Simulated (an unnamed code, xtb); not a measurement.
One start, two levels: [TaF4]+ (intended: SMILES [F][Ta+]([F])([F])[F]), every atom displaced at random, sigma 0.30 A.

```xyz
5

Ta    -0.1903     0.0101    -0.0297
F     -1.6370     0.0109    -0.9895
F      1.4504     1.2212    -0.3181
F      1.0178    -1.7362    -0.2086
F     -0.6408     0.4940     1.5459
```
Charge +1, spin multiplicity 1.

With GFN2-xTB (xtb) the first stationary point (minimum) lies 26.8 kcal/mol below the start; the intended bonds are there; point group Td.

Question: What does B3LYP (VWN5)/def2-TZVP with def2 ECPs, restricted (unnamed code) give from the same start?

Answer: The same connectivity: the first stationary point (minimum) lies 61.1 kcal/mol below the start; the intended bonds are there; point group Td.
Distances (Å): Ta1–F2 1.812, Ta1–F3 1.812, Ta1–F4 1.812, Ta1–F5 1.812; angles (°): F2–Ta1–F3 109.5, F2–Ta1–F4 109.5, F2–Ta1–F5 109.5, F3–Ta1–F4 109.5, F3–Ta1–F5 109.5, F4–Ta1–F5 109.5. Spin–orbit coupling is left out, which matters for heavy atoms. Bonds are judged by distance (1.2 times the sum of covalent radii, 1.32 for bridging hydrogen, 1.5 where pieces are held stiffly; atoms across a flat four-ring of two O, N, S or halogen bridges, and doubly bridged s-block atoms, are not joined).
